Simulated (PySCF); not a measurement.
# Dipole moment and polarisability of `Cc1ccc(C(=O)F)s1`

Species: C6H5FOS.
Cartesian coordinates in Å at the GFN2-xTB level; atoms count from 1:
```
atom  x, y, z in Å
C1    -2.5350    0.1172    0.2111
C2    -1.0622    0.0219    0.0492
C3    -0.3691   -0.6527   -0.9216
C4     1.0191   -0.5417   -0.7892
C5     1.3861    0.2255    0.2930
C6     2.7036    0.5647    0.7508
O7     3.0468    1.2219    1.6770
F8     3.6618    0.0029   -0.0626
S9    -0.0009    0.8150    1.1552
H10   -3.0368   -0.4422   -0.5745
H11   -2.8398   -0.2817    1.1779
H12   -2.8581    1.1566    0.1655
H13   -0.8511   -1.2100   -1.7048
H14    1.7348   -0.9979   -1.4492
```

Level: CAM-B3LYP/def2-SVPD (PySCF), static field, nuclei fixed, core orbitals frozen in the response. The polarisability tensor in these axes (au):

```
x   122.60   5.28   6.30
y     5.28  70.53  19.93
z     6.30  19.93  84.59
```

Task: What are the eigenvalues, a third of the trace, and Δα (Δα² = ½Σ(αi − αj)² over the three pairs)?

Result: Principal values 56.42, 96.15 and 125.14 au; mean 92.57 au = 13.72 Å³ = 15.26 × 10⁻⁴⁰ C²·m²/J; Δα = 59.76 au (65 % of the mean).

Task: What is the dipole moment, and where does it point?

Result: (-4.73, -1.49, -2.03) D, 5.36 D in size, pointing from the negative to the positive side. Measured along this direction, the outermost atoms are O7 at the negative end and H10 at the positive end.

Task: Give the principal axes and the span of the nuclei along them.

Result: Largest value along (0.96, 0.18, 0.24), where the nuclei span 6.64 Å; middle along (-0.30, 0.55, 0.78), 3.80 Å; least along (-0.01, 0.82, -0.58), 1.76 Å. The response follows the extents in order.

Task: Molar refractivity from α?

Result: Lorentz–Lorenz: R = (4π/3)N_A α = 2.5225 cm³/(mol·Å³) × 13.72 Å³ = 34.6 cm³/mol, in the limit of long wavelengths.

Task: How large is μ²/3kT at 500 K beside α?

Result: In Gaussian units μ²/3kT = 138.51 Å³ against 13.72 Å³, a ratio of 10.10; the Debye molar polarisation (4π/3)N_A(α + μ²/3kT) is 384.0 cm³/mol, leaving out the vibrational part.

Task: What are the principal values of the traceless quadrupole moment, Θ = ½Σq(3rr − r²1), about the centre of nuclear charge?

Result: -4.78, -0.01, 4.79 D·Å. The values depend on the origin, since the dipole doesn't vanish. The electronic extent ⟨r²⟩ about the same centre is 1459 bohr², a root-mean-square distance of 2.35 Å for the 74 electrons.

One conformer (not necessarily the lowest) at the GFN2-xTB geometry, without solvent, vibrations or thermal averaging.

Timing: the TDDFT CAM-B3LYP/def2-SVPD run behind this (14 atoms in its input) took 2.3 min on one thread (processor not recorded).
